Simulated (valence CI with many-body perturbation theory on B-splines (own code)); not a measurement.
**Forbidden lines of At³⁶⁺**

Computed by configuration interaction combined with many-body perturbation theory (CI+MBPT): three valence electrons over a frozen Dirac-Fock core [Kr] 4d10, a basis of 8 s, 8 p, 9 d, 9 f, 6 g, 3 h, 2 i functions for each j, with the one-electron correlation potential Σ1 (screened to all orders), the two-electron term Σ2, the three-electron term Σ3, Breit, model QED; selected single and double excitations, second order for the rest (own B-spline code, finite nucleus).

The last digits are not significant, and no measured levels were compared; by estimate large intervals hold to a few tenths of a per cent, small ones and those within an open d or f shell to about a per cent. Core correlation moves these levels by up to 7500 cm⁻¹, and in measured spectra 5 to 20 % of such shifts remained as error; rates that hang on mixing are uncertain with them. The list stops below the first excitations out of the core. Only levels of the ground parity were solved; by the run's estimate the other parity begins above the list, which can be wrong where configurations are misplaced.

Lines 51 to 100 of 120 in falling wavelength, among levels below 1705100 cm⁻¹, chosen from the decays that carry over 1 % of a level's rate. Wavelengths and rates use the calculated energies. Electric multipoles are in the length gauge, E1 and E2 with the static RPA response of the core. S is in atomic units (e²a₀⁴ for E2 and M2, e²a₀⁶ for E3), for M1 in squared Bohr magnetons. Weak lines are less certain than strong ones. Lines between different terms over intervals too small for the method are left out, as are lines whose strength nearly cancels. Where a level lies close to another of its J and parity, the split of strength between their lines is uncertain.

Levels are named by their leading jj configuration (3d3/2^4 stands for four electrons in 3d with j = 3/2), which in mixed levels can hold well under half, so a name can repeat and another be missing. Letters in brackets count levels of one name in rising energy.

```
λ vac (nm)                       Upper                       Lower  Type   A (s⁻¹)  S (a.u.)
     141.7   (4f5/2^2 4f7/2) J=5/2 [b]             (4f5/2^3) J=5/2    M1  2.22e+03  1.41e+00
     140.8             (4f7/2^3) J=9/2   (4f5/2 4f7/2^2) J=7/2 [a]    M1  4.76e+03  4.93e+00
     136.9  (4f5/2 4f7/2^2) J=13/2 [b]  (4f5/2^2 4f7/2) J=11/2 [b]    M1  1.24e+03  1.65e+00
     134.1             (4f7/2^3) J=9/2   (4f5/2 4f7/2^2) J=9/2 [a]    M1  2.53e+03  2.27e+00
     133.5   (4f5/2 4f7/2^2) J=3/2 [b]   (4f5/2^2 4f7/2) J=5/2 [b]    M1  1.33e+03  4.70e-01
     130.6             (4f5/2^3) J=5/2             (4f5/2^3) J=9/2    E2  1.06e+00  2.15e-02
     130.4      (4f5/2 4f7/2^2) J=15/2      (4f5/2^2 4f7/2) J=13/2    M1  3.72e+03  4.89e+00
     129.6   (4f5/2 4f7/2^2) J=3/2 [b]   (4f5/2^2 4f7/2) J=3/2 [b]    M1  3.51e+03  1.13e+00
     128.3   (4f5/2 4f7/2^2) J=3/2 [b]       (4f5/2^2 4f7/2) J=1/2    M1  5.36e+03  1.68e+00
     128.0   (4f5/2 4f7/2^2) J=3/2 [a]   (4f5/2^2 4f7/2) J=3/2 [a]    M1  7.48e+03  2.33e+00
     127.2   (4f5/2 4f7/2^2) J=9/2 [b]   (4f5/2^2 4f7/2) J=7/2 [b]    M1  5.08e+03  3.88e+00
     125.8   (4f5/2 4f7/2^2) J=3/2 [a]   (4f5/2^2 4f7/2) J=5/2 [a]    M1  1.19e+03  3.52e-01
     123.3   (4f5/2 4f7/2^2) J=9/2 [a]   (4f5/2^2 4f7/2) J=9/2 [a]    M1  5.72e+03  3.97e+00
     121.7  (4f5/2 4f7/2^2) J=11/2 [a]      (4f5/2^2 4f7/2) J=13/2    M1  7.56e+02  6.07e-01
     119.3  (4f5/2^2 4f7/2) J=11/2 [b]  (4f5/2^2 4f7/2) J=11/2 [a]    M1  4.59e+02  3.47e-01
     118.1   (4f5/2 4f7/2^2) J=7/2 [a]   (4f5/2^2 4f7/2) J=9/2 [a]    M1  1.18e+02  5.75e-02
     118.0   (4f5/2 4f7/2^2) J=7/2 [b]   (4f5/2^2 4f7/2) J=7/2 [b]    M1  4.35e+02  2.12e-01
     114.9   (4f5/2 4f7/2^2) J=5/2 [b]   (4f5/2^2 4f7/2) J=5/2 [b]    M1  6.26e+03  2.11e+00
     113.4   (4f5/2^2 4f7/2) J=9/2 [a]             (4f5/2^3) J=9/2    M1  5.35e+03  2.89e+00
     112.5  (4f5/2 4f7/2^2) J=13/2 [a]  (4f5/2^2 4f7/2) J=11/2 [a]    M1  1.07e+04  7.91e+00
     112.2   (4f5/2 4f7/2^2) J=5/2 [a]   (4f5/2^2 4f7/2) J=7/2 [a]    M1  2.58e+03  8.12e-01
     112.0   (4f5/2 4f7/2^2) J=5/2 [b]   (4f5/2^2 4f7/2) J=3/2 [b]    M1  3.13e+03  9.78e-01
     111.6   (4f5/2^2 4f7/2) J=9/2 [b]  (4f5/2^2 4f7/2) J=11/2 [a]    M1  2.55e+02  1.32e-01
     111.3  (4f5/2 4f7/2^2) J=11/2 [a]   (4f5/2^2 4f7/2) J=9/2 [a]    M1  3.45e+03  2.12e+00
     110.6   (4f5/2 4f7/2^2) J=5/2 [a]   (4f5/2^2 4f7/2) J=3/2 [a]    M1  2.09e+03  6.28e-01
     109.5            (4f7/2^3) J=15/2  (4f5/2 4f7/2^2) J=13/2 [a]    M1  9.13e+03  7.11e+00
     109.0   (4f5/2 4f7/2^2) J=5/2 [a]   (4f5/2^2 4f7/2) J=5/2 [a]    M1  8.66e+02  2.50e-01
     105.5             (4f7/2^3) J=9/2   (4f5/2^2 4f7/2) J=9/2 [b]    M1  2.03e+03  8.86e-01
     104.7       (4f5/2^2 4f7/2) J=1/2             (4f5/2^3) J=3/2    M1  3.91e+03  3.33e-01
     104.2  (4f5/2 4f7/2^2) J=13/2 [b]      (4f5/2^2 4f7/2) J=15/2    M1  7.95e+02  4.66e-01
     103.8   (4f5/2^2 4f7/2) J=3/2 [b]             (4f5/2^3) J=3/2    M1  2.39e+02  3.97e-02
     103.0   (4f5/2 4f7/2^2) J=9/2 [b]   (4f5/2^2 4f7/2) J=7/2 [a]    M1  1.19e+02  4.81e-02
     101.4   (4f5/2^2 4f7/2) J=5/2 [b]             (4f5/2^3) J=3/2    M1  2.40e+03  5.57e-01
     101.3   (4f5/2^2 4f7/2) J=7/2 [c]   (4f5/2 4f7/2^2) J=7/2 [a]    M1  5.80e+02  1.79e-01
     99.49             (4f7/2^3) J=9/2  (4f5/2^2 4f7/2) J=11/2 [b]    M1  1.36e+03  4.96e-01
     98.18      (4f5/2 4f7/2^2) J=17/2      (4f5/2^2 4f7/2) J=15/2    M1  2.81e+03  1.78e+00
     96.84   (4f5/2 4f7/2^2) J=7/2 [b]   (4f5/2^2 4f7/2) J=7/2 [a]    M1  8.19e+01  2.21e-02
     96.29       (4f5/2 4f7/2^2) J=1/2   (4f5/2^2 4f7/2) J=3/2 [a]    M1  7.25e+02  4.80e-02
     94.42   (4f5/2 4f7/2^2) J=7/2 [b]   (4f5/2^2 4f7/2) J=5/2 [a]    M1  6.56e+01  1.64e-02
     93.56   (4f5/2^2 4f7/2) J=7/2 [a]             (4f5/2^3) J=9/2    M1  1.07e+03  2.60e-01
     91.88   (4f5/2 4f7/2^2) J=5/2 [b]   (4f5/2^2 4f7/2) J=7/2 [b]    M1  3.67e+03  6.33e-01
     91.08   (4f5/2 4f7/2^2) J=9/2 [a]  (4f5/2^2 4f7/2) J=11/2 [a]    M1  1.43e+03  4.00e-01
     90.46  (4f5/2 4f7/2^2) J=11/2 [b]      (4f5/2^2 4f7/2) J=13/2    M1  4.96e+02  1.63e-01
     84.87   (4f5/2 4f7/2^2) J=3/2 [b]   (4f5/2^2 4f7/2) J=5/2 [a]    M1  2.33e+03  2.11e-01
     84.59  (4f5/2 4f7/2^2) J=11/2 [b]   (4f5/2^2 4f7/2) J=9/2 [a]    M1  4.64e+02  1.25e-01
     84.41  (4f5/2 4f7/2^2) J=11/2 [a]  (4f5/2^2 4f7/2) J=11/2 [a]    M1  1.30e+03  3.47e-01
     84.40             (4f7/2^3) J=9/2   (4f5/2^2 4f7/2) J=7/2 [b]    M1  3.72e+02  8.28e-02
     83.75   (4f5/2 4f7/2^2) J=5/2 [a]             (4f5/2^3) J=5/2    M1  7.14e+01  9.33e-03
     82.95  (4f5/2 4f7/2^2) J=13/2 [b]      (4f5/2^2 4f7/2) J=13/2    M1  1.24e+03  3.68e-01
     81.66   (4f5/2^2 4f7/2) J=7/2 [c]   (4f5/2^2 4f7/2) J=9/2 [b]    M1  1.18e+03  1.91e-01
```

Run time: a run of the calculation behind this needed 1.8 min (wall time) on one thread of Arm Neoverse V1. The host was shared with other jobs, which can slow a run.
